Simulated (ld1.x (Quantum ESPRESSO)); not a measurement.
**Pseudopotential generation for Os: PAW, PBE, scalar-relativistic.**

Input for ld1.x (Quantum ESPRESSO) 7.5:

```
&input
   title='Os', zed=76., rel=1, dft='PBE', iswitch=3,
   config='[Xe] 4f14 5d6 6s1.5 6p0',
   nld=4, rlderiv=2.25, eminld=-9.0, emaxld=5.0, deld=0.04
 /
 &inputp
   pseudotype=3, lpaw=.true., tm=.true., lloc=-2, rcloc=1.00,
   nlcc=.true., new_core_ps=.true., rcore=0.65,
   which_augfun='BESSEL', rmatch_augfun=0.50,
   file_pseudopw='Os.UPF', file_wfcaegen='ae.wfc', file_wfcncgen='nc.wfc', file_beta='beta', file_chi='chi', file_wfcusgen='us.wfc'
 /
8
5S  1  0   2.00   0.00  1.60  2.05  0.0
6S  2  0   1.50   0.00  1.60  2.05  0.0
5P  2  1   6.00   0.00  1.55  1.75  0.0
6P  3  1   0.00   0.00  1.55  1.75  0.0
5D  3  2   6.00   0.00  1.65  1.95  0.0
5D  3  2   0.00   1.25  1.65  1.95  0.0
4F  4  3  14.00   0.00  0.70  0.85  0.0
4F  4  3   0.00   0.10  0.70  0.85  0.0
 &test
   configts(1)='4f14 5s2 5p6 5d6 6s1.5 6p0'
 /
```

Command:

```bash
ld1.x < Os.in > Os.out
```

Output (shortened: banner, matrices, multipoles, cross overlaps and the repeated all-electron block are left out):

```
Program LD1 v.7.5
     --------------------------- All-electron run ----------------------------

     Os
     scalar relativistic calculation

     atomic number is 76.00
     dft =PBE   lsd =0 sic =0 latt =0  beta=0.20 tr2=1.0E-14
     Exchange-correlation= PBE
                           (   1   4   3   4   0   0   0)
     mesh =1275 r(mesh) =  98.91557 a.u. xmin = -7.00 dx = 0.01250
     1 Ry =  13.60569312 eV, c = 137.03599908

     n l     nl                  e(Ry)          e(Ha)          e(eV)
     1 0     1S 1( 2.00)     -5430.4320     -2715.2160    -73884.7907
     2 0     2S 1( 2.00)      -945.9825      -472.9912    -12870.7471
     2 1     2P 1( 6.00)      -823.6437      -411.8219    -11206.2438
     3 0     3S 1( 2.00)      -220.3626      -110.1813     -2998.1864
     3 1     3P 1( 6.00)      -184.4478       -92.2239     -2509.5407
     4 0     4S 1( 2.00)       -46.7293       -23.3646      -635.7842
     4 1     4P 1( 6.00)       -34.9521       -17.4761      -475.5478
     3 2     3D 1(10.00)      -144.3613       -72.1806     -1964.1351
     5 0     5S 1( 2.00)        -7.0139        -3.5070       -95.4294
     5 1     5P 1( 6.00)        -4.0229        -2.0114       -54.7340
     4 2     4D 1(10.00)       -20.3391       -10.1696      -276.7277
     4 3     4F 1(14.00)        -4.1046        -2.0523       -55.8460
     5 2     5D 1( 6.00)        -0.7401        -0.3700       -10.0692
     6 0     6S 1( 1.50)        -0.7018        -0.3509        -9.5488
     6 1     6P 1( 0.00)        -0.2979        -0.1490        -4.0533

     final scf error:  7.3E-15 reached in  33 iterations

     Etot =  -34507.428566 Ry,  -17253.714283 Ha, -469497.483533 eV

     Ekin =   38256.634834 Ry,   19128.317417 Ha,  520508.033469 eV
     Encl =  -85510.578015 Ry,  -42755.289007 Ha,-1163430.683240 eV
     Eh   =   13422.638156 Ry,    6711.319078 Ha,  182624.295650 eV
     Exc  =    -676.123541 Ry,    -338.061771 Ha,   -9199.129412 eV

     normalization and overlap integrals

     s(1S/1S) =  1.000000  <r> =   0.0177  <r2> =    0.0004  r(max) =   0.0110
     s(2S/2S) =  1.000000  <r> =   0.0749  <r2> =    0.0066  r(max) =   0.0636
     s(2P/2P) =  1.000000  <r> =   0.0673  <r2> =    0.0055  r(max) =   0.0520
     s(3S/3S) =  1.000000  <r> =   0.1939  <r2> =    0.0430  r(max) =   0.1794
     s(3P/3P) =  1.000000  <r> =   0.1945  <r2> =    0.0439  r(max) =   0.1772
     s(4S/4S) =  1.000000  <r> =   0.4318  <r2> =    0.2104  r(max) =   0.4042
     s(4P/4P) =  1.000000  <r> =   0.4594  <r2> =    0.2400  r(max) =   0.4250
     s(3D/3D) =  1.000000  <r> =   0.1762  <r2> =    0.0364  r(max) =   0.1450
     s(5S/5S) =  1.000000  <r> =   1.0061  <r2> =    1.1365  r(max) =   0.9110
     s(5P/5P) =  1.000000  <r> =   1.1697  <r2> =    1.5499  r(max) =   1.0323
     s(4D/4D) =  1.000000  <r> =   0.4890  <r2> =    0.2767  r(max) =   0.4357
     s(4F/4F) =  1.000000  <r> =   0.5566  <r2> =    0.3823  r(max) =   0.4042
     s(5D/5D) =  1.000000  <r> =   1.7847  <r2> =    3.8187  r(max) =   1.3590
     s(6S/6S) =  1.000000  <r> =   2.8714  <r2> =    9.3736  r(max) =   2.4455
     s(6P/6P) =  1.000000  <r> =   4.0634  <r2> =   19.0211  r(max) =   3.3011

     ------------------------ End of All-electron run ------------------------

     --------------------- Generating PAW atomic setup --------------------

      Generating local potential from pseudized AE potential:
      Matching radius rcloc =   1.0000
      Enforcing V''(0)=0 (lloc=-2)

      Local pseudo, rcloc= 0.994 Estimated cut-off energy=    31.59 Ry

      Computing core charge for nlcc:

       r > 0.65 : true rho core
      Core charge pseudized with two Bessel functions
      Integrated core pseudo-charge :  26.66
      Wfc-us  5S rcutus= 2.053  Estimated cut-off energy=    13.97 Ry
      Wfc-us  6S rcutus= 2.053  Estimated cut-off energy=    28.43 Ry
      Wfc-us  5P rcutus= 1.767  Estimated cut-off energy=    27.26 Ry
      Wfc-us  6P rcutus= 1.767  Estimated cut-off energy=    49.72 Ry
      Wfc-us  5D rcutus= 1.953  Estimated cut-off energy=    30.26 Ry
      Wfc-us  5D rcutus= 1.953  Estimated cut-off energy=    45.60 Ry
      Wfc-us  4F rcutus= 0.856  Estimated cut-off energy=   218.48 Ry
      Wfc-us  4F rcutus= 0.856  Estimated cut-off energy=   319.67 Ry

     Required augmentation: BESSEL   radius:    0.500000
     Suggested rho cutoff for augmentation: 603.23 Ry

     Estimated PAW energy =-1482.423163 Ryd

     ------------------- End of pseudopotential generation -------------------

     Computing logarithmic derivative in   2.25474
     Computing logarithmic derivative in   2.25474
     Computing the partial wave expansion
     R is outside the sphere for l=    0 j= 0.00
     R is outside the sphere for l=    0 j= 0.00
     R is outside the sphere for l=    1 j= 0.00
     R is outside the sphere for l=    1 j= 0.00
     R is outside the sphere for l=    2 j= 0.00
     R is outside the sphere for l=    2 j= 0.00
     R is outside the sphere for l=    3 j= 0.00
     R is outside the sphere for l=    3 j= 0.00

     ---------------------- Testing the pseudopotential ----------------------

     Os
     scalar relativistic calculation

     atomic number is 76.00   valence charge is 30.00
     dft = SLA  PW   PBX  PBC   lsd =0 sic =0 latt =0  beta=0.20 tr2=1.0E-14
     mesh =1275 r(mesh) =  98.91557 xmin = -7.00 dx = 0.01250

     n l     nl             e AE (Ry)        e PS (Ry)    De AE-PS (Ry)
     4 3     4F   1(14.00)       -4.10460       -4.10458       -0.00002
     1 0     5S   1( 2.00)       -7.01393       -7.01389       -0.00004
     2 1     5P   1( 6.00)       -4.02287       -4.02284       -0.00004
     3 2     5D   1( 6.00)       -0.74007       -0.74005       -0.00002
     2 0     6S   1( 1.50)       -0.70182       -0.70182       -0.00001
     3 1     6P   1( 0.00)       -0.29791       -0.29790       -0.00001

     eps = 9.6E-16  iter = 15

     Etot =  -34507.428566 Ry,  -17253.714283 Ha, -469497.483533 eV
     Etotps = -1482.423319 Ry,    -741.211659 Ha,  -20169.396751 eV

     Ekin =    1500.277286 Ry,     750.138643 Ha,   20412.312352 eV
     Encl =   -3124.117786 Ry,   -1562.058893 Ha,  -42505.787882 eV
     Ehrt =     817.540755 Ry,     408.770378 Ha,   11123.208631 eV
     Ecxc =    -676.123573 Ry,    -338.061787 Ha,   -9199.129852 eV
     (Ecc =    -126.860792 Ry,     -63.430396 Ha,   -1726.029010 eV)

     ---------------------- End of pseudopotential test ----------------------
```

Generation and configuration tests took about 1.4 s on one core of a shared server CPU.

Transferability test of the new file with ld1.x, input:

```
&input
   title='Os', zed=76., rel=1, dft='PBE', iswitch=2,
   config='[Xe] 4f14 5d6 6s1.5 6p0'
 /
 &test
   file_pseudo='Os.UPF', nconf=8,
   configts(1)='4f14 5s2 5p6 5d6 6s1.5 6p0',
   configts(2)='4f14 5s2 5p6 5d6 6s2 6p0',
   configts(3)='4f14 5s2 5p6 5d6 6s1 6p0',
   configts(4)='4f14 5s2 5p6 5d6 6s0 6p0',
   configts(5)='4f14 5s2 5p6 5d6 6s1 6p1',
   configts(6)='4f13 5s2 5p6 5d7 6s2 6p0',
   configts(7)='4f14 5s2 5p6 5d5 6s2 6p1',
   configts(8)='4f14 5s1 5p6 5d6 6s2 6p0'
 /
```

```bash
ld1.x < Os.test.in > Os.test.out
```

Pseudopotential blocks of its output, shortened (energy terms left out):

```
     ---------------------- Testing the pseudopotential ----------------------

     n l     nl             e AE (Ry)        e PS (Ry)    De AE-PS (Ry)
     4 3     4F   1(14.00)       -4.10460       -4.10458       -0.00002
     1 0     5S   1( 2.00)       -7.01393       -7.01389       -0.00004
     2 1     5P   1( 6.00)       -4.02287       -4.02284       -0.00004
     3 2     5D   1( 6.00)       -0.74007       -0.74005       -0.00002
     2 0     6S   1( 1.50)       -0.70182       -0.70182       -0.00000
     3 1     6P   1( 0.00)       -0.29791       -0.29790       -0.00001

     eps = 2.5E-15  iter = 15

     Etot =  -34507.428566 Ry,  -17253.714283 Ha, -469497.483529 eV
     Etotps = -1482.423320 Ry,    -741.211660 Ha,  -20169.396776 eV

     ---------------------- End of pseudopotential test ----------------------
```

The test run then stopped with an error in new_paw_hamiltonian: “negative rho”.
